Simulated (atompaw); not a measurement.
# Cutoff test, chlorine, PAW (atompaw)

* Element: Cl
* Generator: atompaw 4.2.0.5
* Type: PAW
* Functional: PBEsol
* Relativity: scalar-relativistic
* Frozen core: [Ne]
* Valence charge: 7
* Reference configuration: 3s2 3p5
* Partial waves: 3s (bound): rc 1.65 bohr; 3s channel at 1.05 Ry: rc 1.25 bohr; 3p (bound): rc 1.65 bohr; 3p channel at 0.3 Ry: rc 1.65 bohr
* Local potential: troulliermartins scheme with l = 2 at 0.5 Ry, radius 1.45 bohr
* Core correction: smooth core density matched at 0.85 bohr
* Augmentation charge: gaussian compensation charge, radius 1.25 bohr; PAW radius 1.65 bohr; waves and projectors: custom polynom gramschmidtortho

The pseudo-atom Hamiltonian at the reference potential is diagonalised in spherical Bessel functions j_l(qr) that vanish at 20 bohr, with q² up to the cutoff. All-electron valence levels (Ry): 3s -1.5154, 3p -0.6293.

Problem. How do the lowest levels (Ry) of each channel move with the cutoff, and are there ghosts?

Solution.

| cutoff (Ry) | s #1 | p #1 | p #2 | d #1 | d #2 | f #1 | f #2 | Σ f·Δε (mRy) |
| --- | --- | --- | --- | --- | --- | --- | --- | --- |
| 8 | -1.5007 | -0.5597 | 0.0366 | 0.0750 | 0.1697 | 0.1189 | 0.2559 | 377.3 |
| 10 | -1.5041 | -0.5962 | 0.0359 | 0.0750 | 0.1693 | 0.1189 | 0.2559 | 188.1 |
| 12 | -1.5084 | -0.6156 | 0.0355 | 0.0749 | 0.1689 | 0.1189 | 0.2559 | 82.4 |
| 15 | -1.5119 | -0.6267 | 0.0353 | 0.0749 | 0.1686 | 0.1189 | 0.2559 | 20.2 |
| 21 | -1.5151 | -0.6291 | 0.0352 | 0.0749 | 0.1679 | 0.1189 | 0.2559 | 1.3 |
| 25 | -1.5153 | -0.6292 | 0.0352 | 0.0748 | 0.1677 | 0.1189 | 0.2559 | 0.5 |
| 30 | -1.5154 | -0.6292 | 0.0352 | 0.0748 | 0.1673 | 0.1189 | 0.2559 | 0.4 |
| 35 | -1.5154 | -0.6292 | 0.0352 | 0.0748 | 0.1671 | 0.1189 | 0.2559 | 0.2 |
| 400 | -1.5154 | -0.6293 | 0.0352 | 0.0747 | 0.1666 | 0.1189 | 0.2559 | 0.0 |

Result: no extra level below or beside the all-electron valence levels (s, p, d, f tested); 10 mRy is reached at 18 Ry and 1 mRy at 25 Ry.

Time and hardware: the atompaw run behind this needed 1.1 s of wall time on one thread (processor not recorded).
